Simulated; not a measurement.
Input (wB97M-V/def2-TZVPD):

Input:
```yaml
crystal:
  periodic: [false, false, false]
  atoms:
    - {symbol: Zn, position_ang: [0.00000000, 0.00000000, 0.00000000]}
    - {symbol: H, position_ang: [0.00000000, 0.00000000, 1.65578858]}
    - {symbol: H, position_ang: [-0.00000000, -0.00000000, -1.65578858]}
basis:
  gaussian:
    orbitals: def2-TZVPD
hamiltonian:
  xc: {name: wB97M-V}
total_charge: 1
magnetization: {spin_polarized: true, initial_magnetization: 1}
output: {forces: true}
```

End of the output:

```
integrals: 0.07 GiB planned
156 factors; integrals over basis functions are off by at most 3.7e-5 eV
mean field: 0.38 GiB planned
mean field evaluation 1: about -48437.5246 eV, gradient 9.9e0 eV
mean field evaluation 2: about -48437.6363 eV, gradient 1.4e1 eV
mean field evaluation 4: about -48437.9071 eV, gradient 4.0e-1 eV
mean field evaluation 8: about -48437.9232 eV, gradient 1.2e-2 eV
mean field -48437.92323708 eV, -1780.0608465591 hartree, gradient 4.6e-5 eV, S^2 0.785995; 0 other end points of the search recorded, 0 dependent functions left out
the calculation of the forces begins
reference -48437.92328091 eV, -1780.0608481697 hartree; 16, 15 occupied and 53, 54 virtual orbitals, 575 factors
Total energy: -48437.92328091 eV, -1780.0608481697 hartree
Atom 0 at     0.000000     0.000000     0.000000 Å, force     0.000000    -0.000000    -0.000000 eV/Å
Atom 1 at     0.000000     0.000000     1.655789 Å, force    -0.000000     0.000000    -0.057491 eV/Å
Atom 2 at    -0.000000    -0.000000    -1.655789 Å, force    -0.000000    -0.000000     0.057491 eV/Å
Dipole moment:     0.000000    -0.000000    -0.000000 e Å
```

The spin state was set by rule; other spins were not relaxed.
